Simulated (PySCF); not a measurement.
A GIAO shielding run with PySCF (density fitting, non-relativistic, gas phase) on `F[C@@H]1C=C(F)SCC[SiH2]1`, C$_{5}$H$_{8}$F$_{2}$SSi:

```
$ OMP_NUM_THREADS=1 python probes_run.py task.json out

{"job": {"kind": "nmr", "xc": "PBE0", "basis": "pcSseg-1"}, "charge": 0, "multiplicity": 1}
F     -0.815238     3.132199    -0.087792
C     -0.771936     1.828549     0.254711
C     -1.580521     0.952768    -0.322374
C     -1.593344    -0.495075     0.001697
F     -2.735439    -1.068020    -0.533095
Si    -0.047926    -1.420358    -0.707541
C      1.456640    -0.913721     0.347331
C      1.690678     0.585260     0.468671
S      0.433438     1.446043     1.495008
H     -2.260147     1.279703    -1.096616
H     -1.663591    -0.643865     1.085982
H     -0.298445    -2.853144    -0.569216
H      0.118739    -0.997038    -2.100290
H      2.355722    -1.357498    -0.084874
H      1.362971    -1.329220     1.352566
H      2.628808     0.786624     0.987298
H      1.712593     1.078824    -0.501376
```

Hardware: 1 thread of an Arm Neoverse N1, shared host. The job also computes population analyses, field gradients, ring-centre shieldings.

Question: How large is the calculation?

Answer: 86 electrons, 207 basis functions and 1119 auxiliary functions.

Question: How long does it take, and how much memory does it need?

Answer: 87 s of wall time, with 14 SCF cycles and 5 response iterations; peak memory 0.93 GiB. Times on a shared host scatter by some tens of per cent.
